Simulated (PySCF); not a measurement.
# Relative stability

The two ends of one reaction step of CH5BFN, singlet (PBE0-D4/def2-TZVP).

A:

```
9
angstrom
B -0.2525 0.3599 0.4700
N 1.1513 -0.1257 -0.1376
C -1.4389 -0.0854 -0.1644
H 0.9578 -0.7199 -0.9379
F 0.0380 1.1506 1.5384
H 1.7228 0.6600 -0.4416
H 1.6958 -0.6530 0.5419
H -1.4345 -0.7363 -1.0349
H -2.4302 0.1926 0.1755
```

B:

| atom | x (Å) | y (Å) | z (Å) |
| --- | --- | --- | --- |
| B1 | 0.1304 | -0.0110 | 0.5386 |
| N2 | 1.3235 | 0.6156 | 0.1728 |
| C3 | -1.0017 | -0.4176 | -0.4648 |
| H4 | -1.1860 | -1.4948 | -0.4095 |
| F5 | -0.0421 | -0.2769 | 1.8482 |
| H6 | 1.5455 | 0.8553 | -0.7757 |
| H7 | 2.0305 | 0.8633 | 0.8437 |
| H8 | -0.7806 | -0.1643 | -1.5032 |
| H9 | -1.9429 | 0.0677 | -0.1893 |

Computed with PySCF 2.14 with density fitting (its default auxiliary sets; JK sets also for MP2 and CCSD(T)) (basis: def2-TZVPP); correlated methods freeze the cores. B3LYP uses VWN-RPA correlation.

Question: Which structure is lower at CCSD(T), and by how much? (An estimate is asked for; the value comes from the calculation.)

Answer: By the calculation: B, by 228.5 kJ/mol (electronic energy, against the other). By their contacts, A is CH₅BFN ([CH2][B]([NH3])[F]) and B is CH₅BFN ([CH3][B]([NH2])[F]).

All methods give the same order:

```
   method  E(B) − E(A) (kJ/mol)
    SPW92                -216.9
   PBE-D4                -220.3
r2SCAN-D4                -229.8
  PBE0-D4                -229.4
 B3LYP-D4                -230.1
 BHLYP-D4                -240.4
  wB97M-V                -230.8
       HF                -254.1
      MP2                -230.6
     CCSD                -233.3
  CCSD(T)                -228.5
```

No T1 diagnostic of these runs exceeds 0.012.

Labels in which every atom is bracketed show which atoms are joined, not bond orders.

For scale, one of the runs: CCSD(T)/def2-TZVPP, 194 basis functions, launched by `OMP_NUM_THREADS=4 python run.py`. The run took 4.1 min on 4 CPU threads of a Oxide Virtual Turin-like (shared host), with 2.5 GiB of host memory at its peak.
